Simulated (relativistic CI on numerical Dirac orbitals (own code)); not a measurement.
Inner-shell lines of Ru9+

Calculated at this level of theory: Dirac-Coulomb-Breit CI, separate exchange-only KLI orbitals for each configuration, a model potential for QED, valence Slater integrals scaled by 0.85 (own radial code, finite nucleus).

Configurations in the expansion (outside the closed core 2s2 2p6 3s2 3p6 3d10): 1s2 4s2 4p5, 1s 4s2 4p6, 1s 4s2 4p5 5p, 1s2 4s 4p6, 1s 4s 4p6 5p. Levels of other configurations are missing.

The table holds the strongest lines. The upper levels have an inner-shell vacancy. Auger decay, open to those above the ionisation limit, is not computed, and radiative decays to configurations outside the model are missing too. Absolute energies can be off by a few tenths of a per cent, so close lines can change order. LS names give the leading component, which can be well under half, for lower levels too. Brackets number the levels in order of energy.

| E (eV) | Upper | Lower | A (s⁻¹) | gA (s⁻¹) |
| --- | --- | --- | --- | --- |
| 22089.5 | 1s 4s2 4p6 2S_1/2 [4] | 1s2 4s2 4p5 2P°_1/2 [2] | 5.45e+13 | 1.09e+14 |
| 22093.6 | 1s 4s2 4p6 2S_1/2 [4] | 1s2 4s2 4p5 2P°_3/2 [1] | 1.08e+14 | 2.15e+14 |
| 22197.6 | 1s 4s2 4p5 5p 2S_1/2 [6] | 1s2 4s2 4p5 2P°_3/2 [1] | 2.21e+13 | 4.41e+13 |
| 22197.6 | 1s 4s2 4p5 5p 4D_5/2 [7] | 1s2 4s2 4p5 2P°_3/2 [1] | 9.89e+12 | 5.93e+13 |
| 22198.2 | 1s 4s2 4p5 5p 2D_3/2 [8] | 1s2 4s2 4p5 2P°_3/2 [1] | 1.21e+12 | 4.84e+12 |
| 22198.4 | 1s 4s2 4p5 5p 2D_3/2 [16] | 1s2 4s2 4p5 2P°_1/2 [2] | 1.04e+13 | 4.17e+13 |
| 22198.4 | 1s 4s2 4p5 5p 4D_1/2 [17] | 1s2 4s2 4p5 2P°_1/2 [2] | 1.97e+12 | 3.94e+12 |
| 22198.7 | 1s 4s 4p6 5p 4P°_3/2 [24] | 1s2 4s 4p6 2S_1/2 [3] | 6.43e+12 | 2.57e+13 |
| 22199.1 | 1s 4s2 4p5 5p 2P_3/2 [10] | 1s2 4s2 4p5 2P°_3/2 [1] | 1.59e+13 | 6.35e+13 |
| 22199.3 | 1s 4s2 4p5 5p 2D_5/2 [11] | 1s2 4s2 4p5 2P°_3/2 [1] | 2.34e+13 | 1.41e+14 |
| 22199.4 | 1s 4s2 4p5 5p 2P_1/2 [12] | 1s2 4s2 4p5 2P°_3/2 [1] | 4.58e+12 | 9.17e+12 |
| 22200.0 | 1s 4s2 4p5 5p 2P_1/2 [20] | 1s2 4s2 4p5 2P°_1/2 [2] | 2.25e+13 | 4.49e+13 |
| 22200.1 | 1s 4s2 4p5 5p 2P_3/2 [14] | 1s2 4s2 4p5 2P°_3/2 [1] | 1.55e+13 | 6.22e+13 |
| 22200.1 | 1s 4s2 4p5 5p 2D_3/2 [21] | 1s2 4s2 4p5 2P°_1/2 [2] | 2.24e+13 | 8.97e+13 |
| 22200.2 | 1s 4s 4p6 5p 2P°_1/2 [26] | 1s2 4s 4p6 2S_1/2 [3] | 2.63e+13 | 5.25e+13 |
| 22200.4 | 1s 4s 4p6 5p 2P°_3/2 [27] | 1s2 4s 4p6 2S_1/2 [3] | 2.30e+13 | 9.21e+13 |
| 22200.8 | 1s 4s 4p6 5p 2P°_1/2 [28] | 1s2 4s 4p6 2S_1/2 [3] | 6.12e+12 | 1.22e+13 |
| 22200.8 | 1s 4s2 4p5 5p 2S_1/2 [22] | 1s2 4s2 4p5 2P°_1/2 [2] | 7.96e+12 | 1.59e+13 |
| 22201.3 | 1s 4s2 4p5 5p 4P_1/2 [15] | 1s2 4s2 4p5 2P°_3/2 [1] | 5.59e+12 | 1.12e+13 |
| 22201.9 | 1s 4s 4p6 5p 2P°_3/2 [29] | 1s2 4s 4p6 2S_1/2 [3] | 4.56e+12 | 1.83e+13 |

Timing: the run behind this took 0.22 s on one thread (processor not recorded).
